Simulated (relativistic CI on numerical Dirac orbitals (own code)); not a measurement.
# Forbidden transitions in Es63+

Calculated at this level of theory: Dirac-Coulomb-Breit CI, separate exchange-only KLI orbitals for each configuration, a model potential for QED, unscaled Slater integrals (own radial code, finite nucleus).

Configuration list (outside the closed core [Ar] 3d10): 4s²4p⁶, 4s²4p⁵4d, 4s²4p⁵4f, 4s4p⁶4d, 4s4p⁶4f, 4s²4p⁵5s, 4p⁶4d4f, 4p⁶4d², 4p⁵4d³, 4p⁵4d²4f, 4p⁵4d²5s, 4p⁶4f², 4p⁵4d4f², 4p⁵4f³, 4p⁵4f²5s. Double excitations out of closed p, d and f shells are left out; levels of such configurations are missing from the list, as are those of other unlisted configurations, and high levels can miss mixing partners.

```
λ vac (nm)               Lower               Upper  Type   A (s⁻¹)  E lower (eV)  E upper (eV)
    1.0022   4s²4p⁵4d ³P°0 [2]  4s²4p⁵5s ³P°2 [34]    E2  1.52e+09        240.20       1477.32
    1.0064  4s²4p⁵4d ³F°2 [18]  4s²4p⁵5s ³P°0 [42]    E2  1.49e+10        701.67       1933.59
    1.0096   4s²4p⁵4d ³P°1 [3]  4s²4p⁵5s ³P°2 [34]    E2  4.29e+09        249.31       1477.32
    1.0116   4s²4p⁵4d ³F°3 [4]  4s²4p⁵5s ³P°2 [34]    E2  4.24e+09        251.68       1477.32
    1.0135   4s²4p⁵4d ³D°2 [5]  4s²4p⁵5s ³P°2 [34]    E2  5.21e+09        254.04       1477.32
    1.0856   4s²4p⁵4d ³F°4 [6]  4s²4p⁵5s ³P°2 [34]    E2  1.12e+10        335.19       1477.32
    1.0861  4s²4p⁵4d ³P°2 [20]  4s²4p⁵5s ³P°0 [42]    E2  1.86e+10        792.04       1933.59
    1.0893   4s²4p⁵4d ¹D°2 [7]  4s²4p⁵5s ³P°2 [34]    E2  1.70e+09        339.13       1477.32
    1.0971   4s²4p⁵4d ³D°3 [8]  4s²4p⁵5s ³P°2 [34]    E2  4.83e+09        347.19       1477.32
    1.2349    4s4p⁶4d ³D3 [24]     4p⁶4d² ¹D2 [45]    E2  1.99e+09        986.14       1990.15
    1.2377    4s4p⁶4d ³D1 [22]     4p⁶4d² ³P1 [41]    E2  4.31e+09        899.78       1901.50
    1.2408    4s4p⁶4d ³D1 [22]     4p⁶4d² ³P2 [39]    E2  3.08e+09        899.78       1899.03
    1.2416    4s4p⁶4d ³D3 [24]     4p⁶4d² ³F4 [44]    E2  5.86e+09        986.14       1984.73
    1.2439    4s4p⁶4d ³D2 [23]     4p⁶4d² ³P1 [41]    E2  5.30e+08        904.74       1901.50
    1.2440    4s4p⁶4d ³D2 [23]     4p⁶4d² ¹G4 [40]    E2  3.98e+09        904.74       1901.41
    1.2470    4s4p⁶4d ³D2 [23]     4p⁶4d² ³P2 [39]    E2  1.43e+09        904.74       1899.03
    1.2487    4s4p⁶4d ³D1 [22]     4p⁶4d² ³F3 [38]    E2  1.83e+09        899.78       1892.66
    1.2509    4s4p⁶4d ¹D2 [25]     4p⁶4d² ¹D2 [45]    E2  7.32e+09        998.97       1990.15
    1.2550    4s4p⁶4d ³D2 [23]     4p⁶4d² ³F3 [38]    E2  3.05e+09        904.74       1892.66
    1.2578    4s4p⁶4d ¹D2 [25]     4p⁶4d² ³F4 [44]    E2  3.24e+09        998.97       1984.73
    1.3545    4s4p⁶4d ³D3 [24]     4p⁶4d² ³P1 [41]    E2  2.71e+09        986.14       1901.50
    1.3545    4s4p⁶4d ³D2 [23]     4p⁶4d² ³P0 [37]    E2  5.85e+09        904.74       1820.09
    1.3546    4s4p⁶4d ³D3 [24]     4p⁶4d² ¹G4 [40]    E2  1.19e+09        986.14       1901.41
    1.3582    4s4p⁶4d ³D3 [24]     4p⁶4d² ³P2 [39]    E2  2.24e+09        986.14       1899.03
    1.3677    4s4p⁶4d ³D3 [24]     4p⁶4d² ³F3 [38]    E2  1.66e+09        986.14       1892.66
    1.3686    4s4p⁶4d ³D1 [22]     4p⁶4d² ³F2 [36]    E2  1.81e+09        899.78       1805.67
    1.3739    4s4p⁶4d ¹D2 [25]     4p⁶4d² ¹G4 [40]    E2  1.98e+09        998.97       1901.41
    1.3762    4s4p⁶4d ³D2 [23]     4p⁶4d² ³F2 [36]    E2  3.70e+09        904.74       1805.67
    1.3775    4s4p⁶4d ¹D2 [25]     4p⁶4d² ³P2 [39]    E2  7.60e+08        998.97       1899.03
    1.3873    4s4p⁶4d ¹D2 [25]     4p⁶4d² ³F3 [38]    E2  8.08e+08        998.97       1892.66
    2.6910   4s²4p⁵4d ³F°4 [6]  4s²4p⁵4d ³F°3 [21]    E2  4.39e+07        335.19        795.93
    2.6910   4s²4p⁵4d ³F°4 [6]  4s²4p⁵4d ³F°3 [21]    M1  5.22e+08        335.19        795.93
    2.7139   4s²4p⁵4d ³F°4 [6]  4s²4p⁵4d ³P°2 [20]    E2  1.14e+08        335.19        792.04
    2.7142   4s²4p⁵4d ¹D°2 [7]  4s²4p⁵4d ³F°3 [21]    E2  5.29e+07        339.13        795.93
    2.7142   4s²4p⁵4d ¹D°2 [7]  4s²4p⁵4d ³F°3 [21]    M1  6.43e+07        339.13        795.93
    2.7375   4s²4p⁵4d ¹D°2 [7]  4s²4p⁵4d ³P°2 [20]    M1  3.11e+08        339.13        792.04
    2.7408   4s²4p⁵4d ³P°1 [3]  4s²4p⁵4d ³F°2 [18]    E2  4.71e+07        249.31        701.67
    2.7553   4s²4p⁵4d ³F°3 [4]  4s²4p⁵4d ³F°2 [18]    E2  5.07e+07        251.68        701.67
    2.7553   4s²4p⁵4d ³F°3 [4]  4s²4p⁵4d ³F°2 [18]    M1  5.49e+08        251.68        701.67
    2.7629   4s²4p⁵4d ³D°3 [8]  4s²4p⁵4d ³F°3 [21]    E2  5.18e+07        347.19        795.93
    2.7629   4s²4p⁵4d ³D°3 [8]  4s²4p⁵4d ³F°3 [21]    M1  2.18e+08        347.19        795.93
    2.7698   4s²4p⁵4d ³D°2 [5]  4s²4p⁵4d ³F°2 [18]    E2  5.95e+07        254.04        701.67
    2.7698   4s²4p⁵4d ³D°2 [5]  4s²4p⁵4d ³F°2 [18]    M1  1.95e+08        254.04        701.67
    2.7871   4s²4p⁵4d ³D°3 [8]  4s²4p⁵4d ³P°2 [20]    M1  2.42e+08        347.19        792.04
    2.9669   4s²4p⁵4d ¹P°1 [9]  4s²4p⁵4d ³P°2 [20]    M1  2.27e+08        374.14        792.04
```

Terms are leading LS components. Brackets give the number of a level in order of energy, since labels repeat. The list gives strong lines, with weight on those to low levels, among the lowest 200 of 1757 levels, so that lines to higher ones, which can be the strongest, are missing. Levels whose partners in the same complex of configurations lie outside the list can be far off, and so can their lines. Rates are taken at the computed energies, electric ones in the length gauge.

At this charge energies of transitions that change n are usually good to better than 1 %, and those within a shell (Δn = 0) to a few per cent.

(1) From the table, what is the radiative lifetime of 4s²4p⁵5s ³P°2?

Answers

(1) The listed rates from this level add up to about 3.30e+10 s⁻¹, 100 % of its decay; with all channels τ = 3.02e-11 s.

LS names give the leading component of a level, which can be under half, so a name can repeat, a term be missing and a line seem to break the LS rules.

Cost: the run behind this took 1 s (wall time) on one thread of Intel Xeon 6975P-C (Granite Rapids). The host was shared, so the time is rough.
